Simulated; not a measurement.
Values are calculated unless marked as measured or tabulated.
Species: O III. Configuration: [He] 2s2 2p2 (the NIST ground configuration). Code: a radial shooting solver on a logarithmic mesh with Libxc functionals. Model: non-relativistic Kohn-Sham, BLYP, spin-polarised, spherical densities, point nucleus; open shells are filled with parallel spins first.

X-ray form factor f0, the Fourier transform of the density (f0(0) = 6):

sin(theta)/lambda (1/angstrom),f0 (electrons)
0.05,5.908
0.1,5.645
0.15,5.249
0.2,4.772
0.25,4.266
0.3,3.773
0.4,2.932
0.5,2.337
0.6,1.957
0.8,1.570
1,1.378
1.25,1.187
1.5,1.003
2,0.679

Timing: the calculation behind this took 0.06 s (wall time) on one thread (processor not recorded).
